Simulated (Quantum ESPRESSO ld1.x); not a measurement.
Input file for ld1.x (Quantum ESPRESSO 7.5):

```
 &input
    zed=85.0,
    iswitch=1,
    rel=2,
    dft='SLA-PW-RW86-PBC',
    config='[Hg] 6p3 5f2 7s0 6d0',
    rel_dist='energy',
    verbosity='high',
    lsmall=.true.,
    prefix='ld1',
    max_out_wfc=37,
    file_charge='ld1.rho',
 /
```

Command: `OMP_NUM_THREADS=1 ld1.x < ld1.in > ld1.out`

Output (excerpt):

```
     Program LD1 v.7.5 starts

 classical turning point too close to mesh           7           0          -1
     --------------------------- All-electron run ----------------------------

     dirac relativistic calculation

     atomic number is 85.00
     dft =SLA-PW-RW86-PBC   lsd =0 sic =0 latt =0  beta=0.20 tr2=1.0E-14
     Exchange-correlation= SLA-PW-RW86-PBC
                           (   1   4  13   4   0   0   0)
     mesh =2131 r(mesh) =  99.22091 a.u. xmin = -8.00 dx = 0.00800
     1 Ry =  13.60569312 eV, c = 137.03599908

     n l j   nl                  e(Ry)          e(Ha)          e(eV)
     Spin orbit split results
     1 0 0.5 1S 1( 2.00)   -7040.883007886   -3520.441503943 -95796.0935202
     2 0 0.5 2S 1( 2.00)   -1275.684622304    -637.842311152 -17356.5734928
     2 1 0.5 2P 1( 2.00)   -1226.378568887    -613.189284444 -16685.7304609
     2 1 1.5 2P 1( 4.00)   -1035.147531064    -517.573765532 -14083.8996447
     3 0 0.5 3S 1( 2.00)    -311.882610322    -155.941305161  -4243.3790864
     3 1 0.5 3P 1( 2.00)    -289.621096201    -144.810548101  -3940.4957569
     3 1 1.5 3P 1( 4.00)    -246.504550003    -123.252275001  -3353.8652608
     4 0 0.5 4S 1( 2.00)     -74.158548981     -37.079274490  -1008.9784599
     4 1 0.5 4P 1( 2.00)     -64.391265867     -32.195632934   -876.0878032
     4 1 1.5 4P 1( 4.00)     -53.643840912     -26.821920456   -729.8616374
     3 2 1.5 3D 1( 4.00)    -210.441766306    -105.220883153  -2863.2060926
     3 2 2.5 3D 1( 6.00)    -201.386848708    -100.693424354  -2740.0076625
     5 0 0.5 5S 1( 2.00)     -14.489899550      -7.244949775   -197.1451267
     5 1 0.5 5P 1( 2.00)     -11.014337044      -5.507168522   -149.8576898
     5 1 1.5 5P 1( 4.00)      -8.839361887      -4.419680943   -120.2656452
     4 2 1.5 4D 1( 4.00)     -37.866417328     -18.933208664   -515.1988538
     4 2 2.5 4D 1( 6.00)     -35.863597361     -17.931798681   -487.9491000
     6 0 0.5 6S 1( 2.00)      -2.188849978      -1.094424989    -29.7808211
     5 2 1.5 5D 1( 4.00)      -3.905118876      -1.952559438    -53.1318490
     5 2 2.5 5D 1( 6.00)      -3.618434045      -1.809217022    -49.2313032
     4 3 2.5 4F 1( 6.00)     -15.339128303      -7.669564151   -208.6994725
     4 3 3.5 4F 1( 8.00)     -14.862475686      -7.431237843   -202.2142832
     6 1 0.5 6P 1( 2.00)      -1.373618863      -0.686809432    -18.6890367
     6 1 1.5 6P 1( 1.00)      -1.110152962      -0.555076481    -15.1044005
     5 3 2.5 5F 1( 2.00)      -0.042185382      -0.021092691     -0.5739614
     5 3 3.5 5F 1( 0.00)      -0.041953546      -0.020976773     -0.5708071
     7 0 0.5 7S 1( 0.00)      -0.397369656      -0.198684828     -5.4064896
     6 2 1.5 6D 1( 0.00)      -0.301179130      -0.150589565     -4.0977508
     6 2 2.5 6D 1( 0.00)      -0.285459987      -0.142729993     -3.8838810
     Averaged results
     1 0     1S 1( 2.00)   -7040.883007886   -3520.441503943 -95796.0935202
     2 0     2S 1( 2.00)   -1275.684622304    -637.842311152 -17356.5734928
     2 1     2P 1( 6.00)   -1098.891210339    -549.445605169 -14951.1765834
     3 0     3S 1( 2.00)    -311.882610322    -155.941305161  -4243.3790864
     3 1     3P 1( 6.00)    -260.876732069    -130.438366034  -3549.4087595
     4 0     4S 1( 2.00)     -74.158548981     -37.079274490  -1008.9784599
     4 1     4P 1( 6.00)     -57.226315897     -28.613157949   -778.6036927
     3 2     3D 1(10.00)    -205.008815747    -102.504407874  -2789.2870346
     5 0     5S 1( 2.00)     -14.489899550      -7.244949775   -197.1451267
     5 1     5P 1( 6.00)      -9.564353606      -4.782176803   -130.1296601
     4 2     4D 1(10.00)     -36.664725348     -18.332362674   -498.8490015
     6 0     6S 1( 2.00)      -2.188849978      -1.094424989    -29.7808211
     5 2     5D 1(10.00)      -3.733107977      -1.866553989    -50.7915215
     4 3     4F 1(14.00)     -15.066755379      -7.533377690   -204.9936500
     6 1     6P 1( 3.00)      -1.197974929      -0.598987465    -16.2992793
     5 3     5F 1( 2.00)      -0.042052905      -0.021026452     -0.5721589
     7 0     7S 1( 0.00)      -0.397369656      -0.198684828     -5.4064896
     6 2     6D 1( 0.00)      -0.291747644      -0.145873822     -3.9694289

     final scf error:  5.0E-15 reached in  39 iterations

     Etot =  -45860.354241 Ry,  -22930.177120 Ha, -623961.906313 eV

     Ekin =   54175.486208 Ry,   27087.743104 Ha,  737095.040138 eV
     Encl = -116643.086355 Ry,  -58321.543178 Ha,-1587010.037868 eV
     Eh   =   17444.423269 Ry,    8722.211634 Ha,  237343.469705 eV
     Exc  =    -837.177363 Ry,    -418.588681 Ha,  -11390.378288 eV
```

Run on one thread of a shared host, so times are rough (Intel(R) Xeon(R) Processor @ 2.60GHz): 0.82 s of CPU time, 2.5 s wall, 39 iterations on 2131 mesh points.
